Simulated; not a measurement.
Results of a calculation; reference values are marked as such.
Question: These are the eigenvalues of the occupied orbitals of an atom or ion with whole-number occupations (hartree). Code: a radial shooting solver on a logarithmic mesh with Libxc functionals. Model: Dirac Kohn-Sham, PBE, spin-unpolarised, spherical densities, finite nucleus; Fermi nuclear charge, rms radius of each element as measured or else 0.836 A^(1/3) + 0.57 fm.

orbital  eigenvalue
1s1/2     -3734.515
2s1/2     -847.6821
2p1/2     -826.0655
2p3/2     -728.6073
3s1/2     -337.8342
3p1/2     -329.7439
3p3/2     -303.7802

Which element is it, and in what charge state? The configuration may be excited. Open shells, if any, fill j = l - 1/2 first.

Answer: Z = 85, astatine, charge +69: At69+ in [Ne] 3s2 3p4. The list shows which subshells hold electrons but not how many an open one holds; the 1s level, -3734.5 hartree, gives Z - s = 86.4 by -(Z - s)^2/2, which with screening and relativity narrows Z to a few neighbours, and the depths of the outer levels then fix element, charge and occupations together.

Run time: the run behind this took 0.06 s of wall time on one thread (processor not recorded).
